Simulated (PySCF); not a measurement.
A PySCF script (with the pyscf-properties extension) for the NMR shieldings of `C=CC1=C(C=C)[P@H+](C)CC1`, [C₉H₁₄P]+, on a GFN2-xTB geometry:

```python
import basis_set_exchange as bse
import numpy as np
from pyscf import gto, dft
from pyscf.prop import nmr

atoms = """
C     1.265126   -1.890949    2.672246
C     1.398326   -0.924427    1.761828
C     0.495484   -0.691937    0.662121
C     0.594553    0.376604   -0.185856
C     1.549165    1.459534   -0.193669
C     1.543482    2.418145   -1.115016
P    -0.737499    0.326807   -1.380549
C    -2.040561    1.560676   -1.152163
C    -1.283284   -1.354292   -0.960048
C    -0.646688   -1.642426    0.413542
H     0.449273   -2.593202    2.675134
H     1.984787   -1.999607    3.464570
H     2.240253   -0.252228    1.838123
H     2.289221    1.467497    0.591953
H     0.819483    2.428336   -1.920228
H     2.262888    3.216496   -1.109438
H    -0.332241    0.376885   -2.700532
H    -2.853760    1.368904   -1.852997
H    -2.415146    1.487362   -0.129848
H    -1.652436    2.565437   -1.315102
H    -0.897590   -2.045841   -1.713547
H    -2.370219   -1.442366   -0.946137
H    -1.381151   -1.522520    1.213788
H    -0.293199   -2.673123    0.455441
"""
names = dict.fromkeys(["C", "P", "H"], "pcSseg-1")
basis = {el: gto.basis.parse(bse.get_basis(n, elements=[el], fmt="nwchem")) for el, n in names.items()}
mol = gto.M(atom=atoms, basis=basis, charge=1, verbose=0)
mf = dft.RKS(mol, xc="PBE0")
mf.grids.level = 2
mf.grids.alignment = dft.numint.BLKSIZE   # the property module wants whole blocks of grid points
mf.conv_tol = 1e-9
mf.kernel()

calc = nmr.RKS(mf)   # GIAO
C = mf.mo_coeff
Co = C[:, mf.mo_occ > 0]
resp = mf.gen_response(singlet=True, hermi=2)
def vind(x):   # induced exchange potential for any number of trial vectors
    d = np.einsum("pi,xij,qj->xpq", C, 2 * x.reshape(-1, C.shape[1], Co.shape[1]), Co, optimize=True)
    return np.einsum("xpq,pi,qj->xij", resp(d - d.transpose(0, 2, 1)), C, Co, optimize=True).ravel()
mo1, _ = nmr.rhf.solve_mo1(calc, with_cphf=vind)
sigma = calc.kernel(mo1)
for i, s in enumerate(sigma):   # ppm
    w = np.linalg.eigvalsh((s + s.T) / 2)
    print("%2d %-2s iso %8.1f  s11 %8.1f  s22 %8.1f  s33 %8.1f" % (i, mol.atom_pure_symbol(i), w.mean(), *w))
```

Q: What are the results?

A: 
```
 0 C  iso     42.4  s11    -70.0  s22     27.0  s33    170.3
 1 C  iso     52.5  s11    -59.7  s22     51.6  s33    165.5
 2 C  iso     19.3  s11    -72.3  s22     -3.3  s33    133.4
 3 C  iso     64.5  s11    -13.1  s22     94.6  s33    112.1
 4 C  iso     52.1  s11    -61.4  s22     48.4  s33    169.3
 5 C  iso     53.5  s11    -48.1  s22     53.5  s33    155.1
 6 P  iso    315.2  s11    230.9  s22    327.9  s33    386.9
 7 C  iso    177.8  s11    168.2  s22    175.8  s33    189.5
 8 C  iso    168.4  s11    147.4  s22    175.9  s33    182.0
 9 C  iso    150.3  s11    122.5  s22    154.0  s33    174.5
10 H  iso     25.2  s11     21.1  s22     23.8  s33     30.6
11 H  iso     24.9  s11     22.9  s22     23.8  s33     28.0
12 H  iso     24.3  s11     20.8  s22     23.2  s33     29.0
13 H  iso     24.3  s11     20.9  s22     24.0  s33     27.9
14 H  iso     26.2  s11     22.5  s22     24.9  s33     31.4
15 H  iso     25.4  s11     23.5  s22     24.2  s33     28.5
16 H  iso     24.8  s11     21.2  s22     22.3  s33     31.0
17 H  iso     29.7  s11     24.8  s22     26.4  s33     37.7
18 H  iso     29.8  s11     24.9  s22     28.3  s33     36.1
19 H  iso     29.1  s11     23.2  s22     27.6  s33     36.5
20 H  iso     28.9  s11     23.2  s22     26.6  s33     36.9
21 H  iso     29.3  s11     24.1  s22     27.3  s33     36.4
22 H  iso     28.3  s11     23.2  s22     27.6  s33     34.1
23 H  iso     28.1  s11     22.0  s22     27.6  s33     34.7
```

These numbers come from an equivalent density-fitted implementation of the same equations, which agrees with the script to about 0.01 ppm for H and up to a few tenths of a ppm for heavy atoms, so last digits may differ.

Q: Turn these shieldings into chemical shifts. References, each an isolated molecule treated in the same way: 13C (186.93 ppm) and 1H (31.72 ppm) vs TMS; 31P (318.38 ppm) vs H3PO4.

A: Averaging equivalent atoms: C 2: 167.6; C 0: 144.5; C 4: 134.8; C 1: 134.5; C 5: 133.4; C 3: 122.4; C 9: 36.6; C 8: 18.5; C 7: 9.1; P 6: 3.1; H 13: 7.46; H 12: 7.40; H 16: 6.89; H 11: 6.85; H 10: 6.54; H 15: 6.33; H 14: 5.49; H 23: 3.64; H 22: 3.41; H 20: 2.84; H 21: 2.46; H 17/18/19: 2.20 ppm. Experimental scales use liquid or dissolved standards, which lie at an offset from isolated H3PO4.

Size and cost of the density-fitted run: 247 basis functions, 70 s wall time on 1 thread of an Arm Neoverse V1, shared host.
